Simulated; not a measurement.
## Ligand exchange: Ge(CH3)3Br + CHBr2F → GeH(CH3)3 + CBr3F

Gas-phase species: Ge(CH3)3Br (bromotrimethylgermane), singlet; CHBr2F `FC(Br)Br`, singlet; GeH(CH3)3, singlet; CBr3F (tribromofluoromethane) `FC(Br)(Br)Br`, singlet. The partners trade Br for H: Ge–Br and C–H bonds give way to Ge–H and C–Br.

Shapes, held fixed at every level: PBE0-D4/def2-TZVP. Programs: an electronic-structure code. The zero-point and thermal change to 298 K, harmonic and unscaled (PBE0-D4/def2-TZVP), is -11.7 kJ/mol.

Q: Estimate ΔH(298 K) of this reaction.

A: The highest level, CCSD(T)/def2-TZVPP, gives ΔH(298 K) = +180.7 kJ/mol; the levels span +178.5 to +215.0. The column of differences is taken from that level and isn't an error. No measured value is set beside it here. Relativity is left out for Br, Ge. Outer-core shells of Br, Ge are correlated, in sets that cover them unevenly.

```json
{"level": "HF/def2-TZVPP", "kind": "Hartree–Fock", "ΔH(298 K) (kJ/mol)": "+215.0", "less CCSD(T)/def2-TZVPP": "+34.3"}
{"level": "B3LYP-D4/def2-TZVPP", "kind": "global hybrid", "ΔH(298 K) (kJ/mol)": "+180.4", "less CCSD(T)/def2-TZVPP": "-0.3"}
{"level": "BHLYP-D4/def2-TZVPP", "kind": "global hybrid", "ΔH(298 K) (kJ/mol)": "+194.4", "less CCSD(T)/def2-TZVPP": "+13.7"}
{"level": "PBE0-D4/def2-TZVPP", "kind": "global hybrid", "ΔH(298 K) (kJ/mol)": "+182.0", "less CCSD(T)/def2-TZVPP": "+1.3"}
{"level": "wB97X-V/def2-TZVPP", "kind": "range-separated hybrid", "ΔH(298 K) (kJ/mol)": "+181.4", "less CCSD(T)/def2-TZVPP": "+0.7"}
{"level": "MP2/def2-SVP", "kind": "perturbation theory", "ΔH(298 K) (kJ/mol)": "+178.5", "less CCSD(T)/def2-TZVPP": "-2.2"}
{"level": "MP2/def2-TZVPP", "kind": "perturbation theory", "ΔH(298 K) (kJ/mol)": "+179.8", "less CCSD(T)/def2-TZVPP": "-0.9"}
{"level": "CCSD(T)/def2-TZVPP", "kind": "coupled cluster or CI", "ΔH(298 K) (kJ/mol)": "+180.7", "less CCSD(T)/def2-TZVPP": "0.0"}
```

Time and hardware: 28 timed runs behind this (inputs of 5 to 14 atoms) took 1.9 s to 3.2 min of wall time each (median 6.3 s), on 2 to 4 threads of various AMD EPYC, Arm Neoverse and Intel Xeon processors, plus one NVIDIA H100 GPU for 7 of the runs. The hosts and some GPUs were shared with other jobs. The program was a development build.
